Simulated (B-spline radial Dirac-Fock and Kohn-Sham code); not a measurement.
# Scattering functions of Md

System: neutral mendelevium, configuration [Rn] 5f11 6d2 7s2 (not the ground configuration).

Model: relativistic Hartree-Fock (Dirac-Fock) wave functions, averaged over the configuration. Program: a radial atomic solver. f₀ is the Fourier transform of the spherical electron density, S the Waller-Hartree incoherent function, and s = sin θ/λ.

| s (Å⁻¹) | f₀ | S |
| --- | --- | --- |
| 0 | 101.000 | 0.000 |
| 0.05 | 99.384 | 2.081 |
| 0.1 | 95.509 | 5.791 |
| 0.15 | 90.849 | 9.269 |
| 0.2 | 86.058 | 12.583 |
| 0.25 | 81.304 | 15.648 |
| 0.3 | 76.689 | 18.458 |
| 0.35 | 72.312 | 21.108 |
| 0.4 | 68.248 | 23.641 |
| 0.45 | 64.527 | 26.043 |
| 0.5 | 61.145 | 28.305 |
| 0.6 | 55.290 | 32.469 |
| 0.7 | 50.423 | 36.294 |
| 0.8 | 46.309 | 39.843 |
| 0.9 | 42.780 | 43.125 |
| 1 | 39.711 | 46.173 |
| 1.1 | 37.004 | 49.018 |
| 1.2 | 34.577 | 51.661 |
| 1.4 | 30.325 | 56.273 |
| 1.6 | 26.648 | 60.004 |
| 1.8 | 23.457 | 63.082 |
| 2 | 20.758 | 65.765 |
| 2.5 | 16.111 | 71.577 |
| 3 | 13.596 | 76.496 |
| 3.5 | 11.915 | 80.470 |
| 4 | 10.407 | 83.527 |
| 5 | 7.733 | 87.772 |
| 6 | 5.993 | 90.669 |

f₀ starts at the number of electrons, 101, and has fallen to half at s ≈ 0.70 Å⁻¹. The sum of ⟨r²⟩ over the electrons is 93.66 bohr². It fixes the forward electron scattering factor, f_e(0) = (a₀/3)Σ⟨r²⟩ = 16.521 Å.

Values without a named source are computed, but for edge energies of neutral atoms, which are taken from tables.
